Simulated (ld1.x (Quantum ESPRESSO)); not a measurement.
LDA (PZ) PAW dataset for Cd, scalar-relativistic all-electron reference.

ld1.x (Quantum ESPRESSO) 7.5 input, shortened:

```
&input
   title='Cd', zed=48., rel=1, dft='PZ', iswitch=3,
   config='[Kr] 4d10 5s2 5p0'
 /
 &inputp
   pseudotype=3, lpaw=.true., tm=.true., lloc=-1, rcloc=1.80,
   nlcc=.false.,
   which_augfun='BG', rmatch_augfun=1.45
 /
6
4S  1  0   2.00   0.00  1.30  1.65  0.0
5S  2  0   2.00   0.00  1.30  1.65  0.0
4P  2  1   6.00   0.00  1.30  1.35  0.0
5P  3  1   0.00   0.00  1.30  1.35  0.0
4D  3  2  10.00   0.00  1.45  2.00  0.0
4D  3  2   0.00   2.20  1.45  2.00  0.0
 &test
   configts(1)='4s2 4p6 4d10 5s2 5p0'
 /
```

All-electron outer shells of the reference configuration (LDA (PZ), scalar-relativistic, ld1.x):

```csv
shell,level (eV),outermost node (bohr),outermost maximum (bohr)
3p,-600.95,0.14,0.32
3d,-394.01,–,0.27
4s,-105.84,0.43,0.79
4p,-66.99,0.43,0.84
4d,-11.90,0.42,0.98
5s,-5.96,1.07,2.32
5p,-1.33,1.20,3.25
```

What the tests gave:

```json
{
  "Largest excitation error": "-100 meV (all-electron minus pseudo) for 4s2 4p5 4d10 5s2 5p0, out of 7 test configurations",
  "Lowest eigenvalue of the overlap operator": "-0.38 (s channel); it is negative, so in a basis up to 400 Ry S is not positive definite and the file is unfit for use"
}
```

The ghost test of this file was not conclusive. Its overlap operator is not positive definite in a basis up to 400 Ry (lowest eigenvalue s -0.38), so the file is unfit for use: the generalised eigenproblem breaks down once the basis is large enough, and its test numbers describe a broken file.

Generation and tests took about 4.2 s on one core of a shared server CPU.
